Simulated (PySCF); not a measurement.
Excitations are Tamm–Dancoff values on a coarser integration grid. The basis has no diffuse functions, so Rydberg states are missing or too high.

Cartesian coordinates (Å):
SMILES: CB(C)C
```xyz
13

C     -1.0925    -1.1260     0.1374
B     -0.0056     0.0048     0.0031
C     -0.4286     1.5194    -0.0007
C      1.5129    -0.3856    -0.1328
H     -0.8441    -1.7857     0.9881
H     -1.0538    -1.7900    -0.7445
H     -2.1273    -0.7775     0.2632
H     -0.8801     1.7233    -0.9916
H     -1.2272     1.7431     0.7244
H      0.3934     2.2383     0.1287
H      2.0517     0.2521    -0.8522
H      1.9908    -0.1745     0.8436
H      1.7105    -1.4416    -0.3667
```
Charge 0, multiplicity 1.

**Question.** Estimate the total energy, brightest of the four lowest singlets (TDA) and S1–T1 gap (TDA) that PySCF 2.14.0 with PBE-D3(BJ)/def2-TZVP returns for this input.

**Answer.** 
```json
{
  "total_energy": "-3930.31 eV",
  "brightest of the four lowest singlets (TDA)": "7.30 eV",
  "S1–T1 gap (TDA)": "0.55 eV"
}
```
